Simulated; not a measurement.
Numerical settings for neutral curium, [Rn] 5f7 6d1 7s2. All-electron calculation, scalar-relativistic Kohn-Sham, LDA (Slater exchange, Perdew-Wang correlation), spin-unpolarised, spherical densities, finite nucleus; Fermi nuclear charge, rms radius 5.8153 fm. Program: a radial shooting solver on a logarithmic mesh with Libxc functionals. The defaults (mesh step 0.008 in ln r, mesh end at 40 bohr or more with all orbitals vanishing there, Anderson mixing 0.5 over 9 steps, residual threshold near 1e-9 with the energy settled to 1e-9 hartree or 1e-11 of itself, here a cap of 78 iterations) give E = -31184.070 hartree and 6d at -2.186 eV in 15 iterations. Run on one thread of a shared host, so times are rough (Arm Neoverse V1): 0.2 s of CPU time, 0.2 s wall, 15 iterations on 2440 mesh points. Changes against that run (0 stands for a change within the tolerance of the run):

setting                    iterations         converged  E (mhartree)  e(6d) (meV)  CPU (s)
mesh step in ln r 0.2               4                no      diverged            -     0.01
mesh step in ln r 0.08              3                no      diverged            -     0.02
mesh step in ln r 0.12              2                no      diverged            -     0.01
mesh end (bohr) 2                  13  level above zero     +2.99e+04    +1.21e+05     0.14
mesh end (bohr) 3                  14  level above zero      +4.3e+03    +2.85e+04     0.15
residual threshold 0.001           10               yes             0       +0.508     0.15
residual threshold 0.01            10               yes             0       +0.508     0.15
mixing 0.05                        35               yes             0            0      0.4
linear mixing, mixing 0.2          78                no             0            0     0.75
linear mixing, mixing 1            78                no     +1.85e+06     +2.2e+03      3.3
mixing history 2                   23               yes             0            0     0.27
iteration cap 5                     5                no         +5.55        -43.3     0.08

Settled on a wrong energy, with an occupied level pushed above zero by the early mesh end: mesh end (bohr) 2 (+29.9 hartree); mesh end (bohr) 3 (+4.3 hartree). Apart from these: no run marked as converged misses the energy by more than 1 mhartree. A mesh that ends early acts as a hard wall.
